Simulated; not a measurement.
Computed with an electronic-structure code on PBE0-D4/def2-TZVP structures; ΔE is electronic, products minus reactants. CCSD(T)/CBS is the MP2 limit (def2-TZVPP, def2-QZVPP) plus CCSD(T) − MP2 in def2-TZVPP, frozen cores. DFT in def2-TZVPP. One conformer a species, not always the lowest.

Reaction (redistribution): `OBC(F)[SiH3]` + `F[SiH2]C(F)Cl` → `OBC(F)Cl` + `F[SiH2]C(F)[SiH3]`

```
             level  ΔE (kJ/mol)
              PBE0         -7.7
    MP2/def2-TZVPP         -9.0
   CCSD/def2-TZVPP         -9.0
CCSD(T)/def2-TZVPP         -9.8
```

(1) What does CCSD(T)/CBS give? (Best estimate.)

Largest T1 diagnostic among the species: 0.013.

## Answers

(1) Computed: -9.3 kJ/mol. The listed levels differ from it by 1.6, 0.3, 0.3, -0.5 kJ/mol.

CCSD(T)/CBS has its own doubt, a few kJ/mol and more with outer-core shells, so smaller differences from it don't rank the levels.

Wall-clock times of runs on species here: CCSD(T)/def2-TZVPP single point (4 runs), 94 s to 3.3 min each. They ran on 2 to 4 threads of Arm Neoverse V1 or Arm Neoverse V2. Shared hosts; development build.
